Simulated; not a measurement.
Two structures, one formula

The two ends of one reaction step of C$_{3}$H$_{13}$InO$_{2}$, singlet (PBE0-D4/def2-TZVP).

A:

```xyz
19
angstrom
In -0.6320 -0.3468 -0.4671
C 1.4723 -0.5907 -1.0334
C -1.8086 1.0925 -1.5746
C -1.5455 -1.9667 0.6559
H 0.7682 1.1290 1.5757
O -0.1970 0.9676 1.4871
H 2.6395 0.6733 0.6189
O 2.4943 1.1961 1.4181
H 1.5532 -1.2320 -1.9150
H 1.9311 0.3660 -1.3053
H 2.0522 -1.0788 -0.2426
H -1.2302 1.9984 -1.7668
H -2.1173 0.6793 -2.5380
H -2.7085 1.3667 -1.0210
H -2.4217 -1.6202 1.2093
H -0.8377 -2.4088 1.3613
H -1.8776 -2.7604 -0.0180
H -0.4756 0.5020 2.2799
H 2.9412 2.0338 1.2754
```

B:

```tsv
atom	x (Å)	y (Å)	z (Å)
In1	-0.6467	0.2243	0.2549
C2	2.1343	-1.0012	-1.5311
C3	-1.3138	1.5171	-1.3167
C4	-0.8297	-1.8217	0.8545
H5	-0.4010	1.4489	2.2791
O6	-1.3884	1.3009	2.2774
H7	2.2334	-0.4833	-0.5759
O8	0.9497	1.0716	1.2943
H9	1.4285	-0.4734	-2.1750
H10	3.1047	-1.0338	-2.0260
H11	1.7814	-2.0181	-1.3604
H12	-0.4738	1.7830	-1.9608
H13	-2.0873	1.0495	-1.9263
H14	-1.7150	2.4300	-0.8739
H15	-1.8151	-2.0122	1.2833
H16	-0.0658	-2.0392	1.6021
H17	-0.6928	-2.4928	0.0056
H18	-1.5952	0.7491	3.0363
H19	1.3925	1.8015	0.8585
```

Computed with an electronic-structure code (basis: def2-TZVPP); correlated methods freeze the cores. Filled d shells of the heavier atoms are correlated. Core potentials replace the inner electrons of the atoms past krypton. The def2 sets are not built for correlating such inner shells, so the correlated values are less sure here. B3LYP uses VWN-RPA correlation.

(1) Which structure is lower at CCSD(T), and by how much? (To be estimated.)

T1 diagnostic: at most 0.013.

Results:

(1) By the calculation: B, by 0.582 eV (electronic energy, against the other). By their contacts, A is a complex of C₃H₁₁InO ([CH3][In]([CH3])([CH3])[OH2]) + H₂O and B is a complex of C₂H₉InO₂ ([CH3][In]([CH3])([OH])[OH2]) + CH₄.

All methods give the same order:

```
      method  E(B) − E(A) (eV)
       SPW92            -0.531
      PBE-D4            -0.634
     BLYP-D4            -0.716
   r2SCAN-D4            -0.688
      B97M-V            -0.703
     PBE0-D4            -0.573
    B3LYP-D4            -0.661
  r2SCAN0-D4            -0.615
    BHLYP-D4            -0.622
CAM-B3LYP-D4            -0.646
     wB97X-V            -0.634
     wB97M-V            -0.594
      B2PLYP            -0.656
    PBE-QIDH            -0.565
  RPA on PBE            -0.605
          HF            -0.635
         MP2            -0.593
        CCSD            -0.575
     CCSD(T)            -0.582
```

Labels in which every atom is bracketed show which atoms are joined, not bond orders.

For scale, one of the runs: CCSD(T)/def2-TZVPP, 387 basis functions, launched by `dft run in.yaml --threads 4 --pin off --events-out ev --progress --plain --max-ram 66560MiB --backend cuda --devices 0, --max-vram 37GiB`. The run took 41 s on 4 CPU threads of an AMD EPYC 7R13 and a share of one NVIDIA H100 (shared host), with 1.6 GiB of host memory at its peak.
